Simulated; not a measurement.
Consider the redistribution: `[SiH3]C[AsH2]` + `OBN[SiH3]` → `[SiH3]N[AsH2]` + `OBC[SiH3]`.

Isolated molecules relaxed with PBE0-D4/def2-TZVP; ΔE leaves out vibrations. CBS: MP2 limit from def2 TZ/QZ plus the TZ coupled-cluster correction, frozen cores. DFT in def2-TZVPP. For As outer-core shells are correlated without core-valence functions, which leaves a few kJ/mol of doubt a bond. Scalar relativity is left out up to krypton. One conformer a species, not always the lowest.

```json
{"level": "BLYP-D4", "ΔE (kcal/mol)": "24.1"}
{"level": "r2SCAN-D4", "ΔE (kcal/mol)": "24.8"}
{"level": "BLYP", "ΔE (kcal/mol)": "23.6"}
{"level": "MP2/def2-QZVPP", "ΔE (kcal/mol)": "25.3"}
```

(1) What does CCSD(T)/CBS give? (An estimate is asked.)

Largest T1 diagnostic among the species: 0.012.

## Answers

(1) Computed: +25.1 kcal/mol. The listed levels differ from it by -1.0, -0.3, -1.5, 0.2 kcal/mol.

From BLYP to BHLYP (50 % exact exchange), in def2-TZVPP and without D4, ΔE moves by +0.9 kcal/mol. Leaving LDA and LC-ωPBE aside and taking each functional with its dispersion term where it has one, the values, not all of them listed here, spread over 1.8 kcal/mol, from B97M-V to r2SCAN0-D4. LDA lies +1.5 kcal/mol from PBE without D4. At CCSD(T), def2-SVP lies +0.9 kcal/mol from the extrapolated value and def2-TZVPP −0.1 kcal/mol.

CCSD(T)/CBS has its own doubt, a few kJ/mol and more with outer-core shells, so smaller differences from it don't rank the levels.

Wall times of runs on species here (9 to 11 atoms): BLYP-D4/def2-TZVPP single point (4 runs), 1.5 to 3.1 s each; CCSD(T)/def2-SVP single point (4 runs), 2.5 to 6.5 s each; PBE0-D4/def2-TZVP relaxation (4 runs), 14 s to 2.3 min each; PBE0-D4/def2-TZVP vibrational analysis (4 runs), 93 s to 3.5 min each. They ran on 2 threads of various Arm Neoverse and Intel Xeon processors. The hosts were shared, and the program was a development build.
